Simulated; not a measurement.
Computed with an electronic-structure code on PBE0-D4/def2-TZVP structures; ΔE is electronic, products minus reactants. CCSD(T)/CBS is the MP2 limit (def2-TZVPP, def2-QZVPP) plus CCSD(T) − MP2 in def2-TZVPP, frozen cores. This one scheme is used for every species. DFT in def2-TZVPP. B3LYP here is the variant with VWN-RPA as its local correlation; programs differ in this. One conformer a species, not always the lowest.

Reaction (substitution at a C–C bond): `[SiH3]CC[SiH3]` + `[OH][AlH2]` → `[AlH2][O]C[SiH3]` + `C[SiH3]`

**Question.** Is it downhill or uphill in electronic energy at CCSD(T)/CBS, and by how much? (Best estimate.)

**Answer.** Computed: Uphill: ΔE = +59.4 kJ/mol.

**Question.** What do these levels give: PBE-D4, r2SCAN-D4, PBE0-D4, B3LYP-D4, ωB97X-V, r2SCAN, PBE0, HF/def2-TZVPP, CCSD(T)/def2-TZVPP, HF/def2-QZVPP, HF/CBS(def2), CCSD/CBS(def2)? (Best estimate.)

**Answer.** The calculation gave: PBE-D4 51.1, r2SCAN-D4 51.4, PBE0-D4 54.5, B3LYP-D4 47.0, ωB97X-V 50.9, r2SCAN 50.6, PBE0 52.4, HF/def2-TZVPP 43.3, CCSD(T)/def2-TZVPP 56.8, HF/def2-QZVPP 43.1, HF/CBS(def2) 43.1, CCSD/CBS(def2) 58.4 kJ/mol.

Largest T1 diagnostic among the species: 0.013.

The D4 term adds +3.7 kJ/mol with B3LYP and +2.1 kJ/mol with PBE0; it sums over pairs of atoms, weighted by their polarisabilities, and B3LYP, whose exchange is more repulsive, gets the larger term. In def2-TZVPP, CCSD(T) changes the Hartree–Fock value by +13.5 kJ/mol (the triples alone add +1.0 kJ/mol) and MP2 changes it by +20.8 kJ/mol.

Wall times of runs on species here (5 to 14 atoms): PBE-D4/def2-TZVPP single point (4 runs), 0.7 to 4.2 s each; r2SCAN-D4/def2-TZVPP single point (4 runs), 1.3 to 8 s each; PBE0-D4/def2-TZVP vibrational analysis (3 runs), 18 s to 3.6 min each; CCSD(T)/def2-TZVPP single point (4 runs), 2.9 s to 9.1 min each. They ran on 2 to 4 threads of various AMD EPYC and Arm Neoverse processors (where recorded). Some hosts were shared, and the program was a development build.
